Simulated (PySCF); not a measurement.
# What each rung costs, and what it gives

Saddle point of C2H8BF, singlet (C₂H₇B ([BH2][CH2][CH3]) + HF → BH₂F ([BH2][F]) + C₂H₆ (CC); bonds formed: B1–F7, C2–H6; bonds broken: B1–C2, H6–F7), PBE0-D4/def2-TZVP structure:

| atom | x (Å) | y (Å) | z (Å) |
| --- | --- | --- | --- |
| B1 | -0.0024 | 0.5083 | 1.3035 |
| C2 | 0.1649 | -0.5865 | 0.0078 |
| C3 | -0.4639 | -0.2444 | -1.3373 |
| H4 | -1.0280 | 1.1124 | 1.2155 |
| H5 | 0.3531 | 0.0470 | 2.3453 |
| H6 | 1.0002 | 0.5482 | 0.2604 |
| F7 | 1.2198 | 1.5116 | 0.8089 |
| H8 | 1.1042 | -1.1460 | -0.1107 |
| H9 | -0.4621 | -1.2962 | 0.5629 |
| H10 | -1.4272 | 0.2482 | -1.1949 |
| H11 | 0.1655 | 0.4350 | -1.9169 |
| H12 | -0.6242 | -1.1376 | -1.9444 |

Barriers are electronic and count from the start structure reached by relaxing down the imaginary mode.

Program: PySCF 2.14 with density fitting (its default auxiliary sets; JK sets also for MP2 and CCSD(T)). Basis: as named in each row. Cores are frozen in the correlated methods. B3LYP uses VWN-RPA correlation. Extrapolation: Hartree–Fock as exp(−7.88 √X), correlation as X^−2.97.

Times are rough, for one single point on 4 threads of a shared host (Intel Xeon).

The estimate by CCSD(T) at an estimated basis limit (MP2 extrapolated from triple and quadruple zeta, plus CCSD(T) − MP2 in triple zeta) is 79.1 kJ/mol.

| method | basis | time (s) | barrier (kJ/mol) | method less estimate |
| --- | --- | --- | --- | --- |
| HF | STO-3G | 2 | 135.9 | 56.8 |
| B3LYP-D4 | 6-31G | 7 | 62.4 | -16.7 |
| MP2 | def2-QZVPP | 10 | 71.2 | -8.0 |
| PBE0-D4 | def2-SVP | 10 | 45.1 | -34.0 |
| PBE-D4 | def2-SVP | 11 | 24.1 | -55.1 |
| SPW92 | def2-TZVPP | 20 | 8.7 | -70.4 |
| BHLYP-D4 | def2-TZVPP | 25 | 94.6 | 15.5 |
| B3LYP-D4 | def2-TZVPP | 26 | 74.9 | -4.2 |
| PBE0-D4 | def2-TZVPP | 27 | 58.4 | -20.7 |
| PBE-D4 | def2-TZVPP | 28 | 42.4 | -36.7 |
| r2SCAN-D4 | def2-TZVPP | 52 | 55.3 | -23.8 |
| CCSD(T) | def2-SVP | 110 | 79.6 | 0.5 |
| wB97M-V | def2-TZVPP | 550 | 71.3 | -7.9 |
| CCSD(T) | def2-TZVPP | 1100 | 79.6 | 0.5 |

All methods are single points on the PBE0-D4 structures.

The T1 diagnostic stays at or below 0.011.

Labels in which every atom is bracketed show which atoms are joined, not bond orders.
